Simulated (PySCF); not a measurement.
## A survey of ²⁹Si NMR shifts

[PySCF 2.14: shieldings: GIAO PBE0/pcSseg-1; GFN2-xTB structure; non-relativistic Hamiltonian; one averaged value for each set of equivalent atoms; gas phase; single conformer]

Shieldings were converted by a linear fit to measured shifts: ²⁹Si (scatter 8.9 ppm rms, 25.8 ppm with the 6 outliers that the fit left out vs TMS, solution or neat liquid). A few per cent of atoms miss by over 2 rms, more outside the fitted compound classes.

(1) Give the ²⁹Si shifts of `C[SiH2]O`, `C/N=C/[C@@]1([SiH3])C[C@@H]1C(C)=O`, `CO[C@H]1C[C@@H]([SiH2]O[SiH3])C1`, `C[SiH2]O[C@@H]1CC[Si@H](O)C1`, `CCO[Si@@H]1CC[Si@@H](O)C1`.

(2) Match the shifts 8.3, -12.8, -28.4, -58.0, -128.8 ppm to `C=CS[Si@@H](S)C#N`, `CO[Si@H](F)OCC(C)=O`, `C(=C1\C[SiH2]1)/C1COC1`, `CCC[Si@@H]1C=CC1=O`, `C1=C[Si@@H](NC2CCC2)OC1`.

## Answers

(1) 
| compound | environment | δ (ppm) |
| --- | --- | --- |
| C[SiH2]O | silicon bonded to C, O, 2 H | -20.7 |
| C/N=C/[C@@]1([SiH3])C[C@@H]1C(C)=O | silicon bonded to C, 3 H | -58.3 |
| [CH3:1][O:2][C@H:3]1[CH2:4][C@@H:5]([SiH2:6][O:7][SiH3:8])[CH2:9]1 | Si6: silicon bonded to C, O, 2 H | -24.3 |
| [CH3:1][O:2][C@H:3]1[CH2:4][C@@H:5]([SiH2:6][O:7][SiH3:8])[CH2:9]1 | Si8: silicon bonded to O, 3 H | -43.3 |
| [CH3:1][SiH2:2][O:3][C@@H:4]1[CH2:5][CH2:6][Si@H:7]([OH:8])[CH2:9]1 | Si7: silicon bonded to 2 C, O, H, in a 5-membered ring | 2.3 |
| [CH3:1][SiH2:2][O:3][C@@H:4]1[CH2:5][CH2:6][Si@H:7]([OH:8])[CH2:9]1 | Si2: silicon bonded to C, O, 2 H | -28.7 |
| [CH3:1][CH2:2][O:3][Si@@H:4]1[CH2:5][CH2:6][Si@@H:7]([OH:8])[CH2:9]1 | Si7: silicon bonded to 2 C, O, H, in a 5-membered ring | 3.5 |
| [CH3:1][CH2:2][O:3][Si@@H:4]1[CH2:5][CH2:6][Si@@H:7]([OH:8])[CH2:9]1 | Si4: silicon bonded to 2 C, O, H, in a 5-membered ring | -0.9 |

(2) 8.3: CCC[Si@@H]1C=CC1=O (silicon bonded to 3 C, H, in a 4-membered ring); -12.8: C1=C[Si@@H](NC2CCC2)OC1 (silicon bonded to C, N, O, H, in a 5-membered ring); -28.4: C=CS[Si@@H](S)C#N (silicon bonded to C, 2 S, H); -58.0: CO[Si@H](F)OCC(C)=O (silicon bonded to F, 2 O, H); -128.8: C(=C1\C[SiH2]1)/C1COC1 (silicon bonded to 2 C, 2 H, in a 3-membered ring).

Time and hardware: 10 timed runs behind this (PBE0/pcSseg-1 NMR shielding; inputs of 9 to 23 atoms) took 12 s to 3.2 min of wall time each (median 84 s), on one thread of various Arm Neoverse and Intel Xeon processors. The hosts were shared with other jobs, which can slow a run.
